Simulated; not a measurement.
Basis-set extrapolation for `Cl[SiH2]/C=C\[Si](Cl)(Cl)Cl` (PBE0-D4/def2-TZVP geometry, frozen core). Multiplicity 1, RHF reference.

```csv
,def2-TZVPP,def2-QZVPP
HF,-2494.236681,-2494.308596
MP2 correlation,-1.303271,-1.422279
CCSD(T) correlation,-1.455949,not run
```

Energies in hartree. Use E(X) = E(∞) + A·exp(−7.88·√X) for Hartree–Fock and E(X) = E(∞) + B·X^(−2.97) for correlation, with X = 3 and 4, and add CCSD(T) minus MP2 of the smaller set to the MP2 limit.

Problem. What is the CCSD(T) energy at the basis-set limit?

Solution. HF limit: -2494.308596 + (-0.071915) × 0.13774 = -2494.31850. MP2 limit: -1.422279 + (-0.119008) × 0.74074 = -1.51043. Higher-order term: -1.455949 − (-1.303271) = -0.15268. Total: -2495.98161 hartree, 758.7 kJ/mol below CCSD(T)/def2-TZVPP.

Wall-clock time of a run on this molecule: PBE0-D4/def2-TZVP relaxation, 16 s. It ran on one NVIDIA H100 GPU, with 2 threads (processor not recorded). Shared GPU; development build.
